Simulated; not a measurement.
The americium ion Am12+ is in [Hg] 6p3. Calculated with a radial shooting solver on a logarithmic mesh with Libxc functionals: scalar-relativistic Kohn-Sham, BLYP, spin-polarised, spherical densities, finite nucleus; Fermi nuclear charge, rms radius of each element as measured or else 0.836 A^(1/3) + 0.57 fm. Open shells are filled with parallel spins first. One electron is removed from 5d, 6s, 5p, 6p in turn, with full relaxation. Which removal costs least, and what does each cost?

Answer. 6p 197.21 eV; 6s 234.41 eV; 5d 323.52 eV; 5p 450.40 eV. The 6p electron leaves first.

Cost: 5 timed runs behind this needed 0.45 to 0.71 s of wall time each (median 0.53 s), on one thread (processor not recorded).
